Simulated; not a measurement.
`CC(C)(C)C[SiH3]`, charge 0, multiplicity 1.

Problem. Give a relaxed structure at PBE0-D4/def2-TZVP. (Best estimate.)

Solution. Computed: 
Cartesian coordinates in Å:
```
C 1.2751 -1.3323 -0.7689
C 0.2384 -0.4842 -0.0342
C -1.1289 -1.1490 -0.1664
C 0.6234 -0.3987 1.4401
C 0.2190 0.9172 -0.6675
Si -0.9579 2.2190 0.0094
H 1.0283 -1.4198 -1.8307
H 1.3236 -2.3418 -0.3503
H 2.2712 -0.8876 -0.6913
H -1.9001 -0.6002 0.3801
H -1.1015 -2.1672 0.2310
H -1.4392 -1.2060 -1.2137
H -0.1132 0.1648 2.0185
H 1.5926 0.0924 1.5660
H 0.6948 -1.3982 1.8775
H -0.0028 0.8251 -1.7385
H 1.2258 1.3508 -0.6131
H -0.6904 2.5359 1.4387
H -0.7744 3.4694 -0.7773
H -2.3839 1.8103 -0.1096
```
Point group Cs.
This is one stationary point; other conformers may exist.

Wall-clock time of a run on this molecule (20 atoms): PBE0-D4/def2-TZVP relaxation, 15 s. It ran on one NVIDIA H100 GPU, with 2 threads of AMD EPYC 7R13. The host and GPU were shared, so the time is rough. The program was a development build.
